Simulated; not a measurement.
Correlation energies from several functionals, in hartree. Species: Ir4+ [Xe] 4f14 5d5; Mc [Rn] 5f14 6d10 7s2 7p3; Th10+ [Hg]. All-electron calculation, non-relativistic Kohn-Sham, r2SCAN, spin-polarised, spherical densities, point nucleus; meta-GGA in the generalised Kohn-Sham scheme. Program: a radial shooting solver on a logarithmic mesh with Libxc functionals. Every spin shell is full or empty, so the densities are truly spherical. Functionals are evaluated on that one density, not self-consistently.

functional,Ir4+,Mc,Th10+
PW92,-7.7169,-12.517,-8.8941
VWN5,-7.7494,-12.565,-8.9293
PZ,-7.7164,-12.534,-8.9062
Wigner,-3.8769,-6.1781,-4.3863
Chachiyo,-7.6289,-12.395,-8.8087
PBE,-4.5071,-7.6202,-5.1857
PBEsol,-5.0466,-8.4614,-5.7980
P86,-5.0595,-8.5179,-5.8382
PW91,-4.8440,-8.1384,-5.5810
AM05,-7.2733,-11.885,-8.4027
TPSS,-4.5034,-7.6123,-5.1846
SCAN,-4.5287,-7.6641,-5.1990
B95,-5.6047,-9.5387,-6.5731
Tao-Mo,-4.4041,-7.4865,-5.0806

Time and hardware: 3 timed runs behind this took 0.36 to 0.5 s of wall time each, on one thread (processor not recorded).
